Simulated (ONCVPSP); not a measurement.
Building the ONCV potential for ruthenium (PBE, scalar-relativistic).

```
Element                 : ruthenium (Ru)
Generator               : ONCVPSP 4.0.1
Type                    : optimised norm-conserving Vanderbilt (ONCV)
Functional              : PBE
Relativity              : scalar-relativistic
Frozen core             : [Ar] 3d10
Valence charge          : 16
Reference configuration : 4s2 4p6 4d7 5p1
Partial waves           : 4s: rc 1.40 bohr, ncon 5, nbas 10, qcut 7.1 1/bohr, 1 projector; 4p+5p: rc 1.80 bohr, ncon 4, nbas 8, qcut 6.3 1/bohr, 2 projectors; 4d: rc 1.45 bohr, ncon 3, nbas 6, qcut 6.8 1/bohr, 2 projectors, debl 1.2 Ha
Local potential         : polynomial inside 0.95 bohr (lpopt 5, dvloc0 4 Ha)
Core correction         : Teter function, fcfact 2.25, rcfact 1.05
```

(1) Estimate the cutoffs (Ha) at which the residual kinetic energy of the hardest occupied pseudo-wave falls to 1 and 0.1 mHa per electron.

(2) Does the potential have ghost states?

## Answers

(1) 25 Ha and 128 Ha.

(2) No bound ghost flagged; GHOST(+) flagged for s at 15.2 eV.

Its largest configuration-test error is -2.5 meV (4s2 4p6 4d6 5p0). 2 of 4 tests not solved or not reliable.

Timing: the ONCVPSP run behind this took 3.6 s of wall time on one thread (processor not recorded).
